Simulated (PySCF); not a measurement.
At(3+) (astatine, charge +3) across methods

[Xe] 4f14 5d10 6s2 6p2, high-spin 3P determinant. All numbers are calculated (PySCF 2.14, scalar relativity through the core potential, in aug-cc-pVDZ-PP with ECP60MDF).

```
 method  E (hartree)  mean ε 6s α (eV)  mean ε 6s β (eV)  mean ε 6p α (eV)  Σ⟨r²⟩ (bohr²)   ⟨S²⟩
    UHF   -259.37633           -54.375           -49.317           -37.534          40.60  2.005
   PBE0    -260.3999           -49.749           -47.391           -34.372          40.27  2.002
r2SCANh    -260.4841           -49.175           -46.759           -33.955          40.21  2.003
wB97M-V    -260.3489           -52.232           -49.709           -36.628          40.33  2.002
   BLYP    -260.3705           -47.579           -46.307           -32.799          40.35  2.001
    LDA    -260.0458           -48.126           -46.830           -33.147          40.31  2.000
 r2SCAN    -260.5056           -48.468           -46.299           -33.467          40.21  2.003
  M06-L    -260.5444           -47.529           -46.044           -32.477          40.14  2.001
```

(1) Estimate the same row for PBE.

Energies and moments cover only the electrons outside the core potential. Spin-orbit coupling is strong in this species (close to jj coupling), so the high-spin LS determinant is a model state, not a physical level.

## Answers

(1) E (hartree) = -260.4142; mean ε 6s α (eV) = -47.829; mean ε 6s β (eV) = -46.295; mean ε 6p α (eV) = -33.039; Σ⟨r²⟩ (bohr²) = 40.28; ⟨S²⟩ = 2.001.
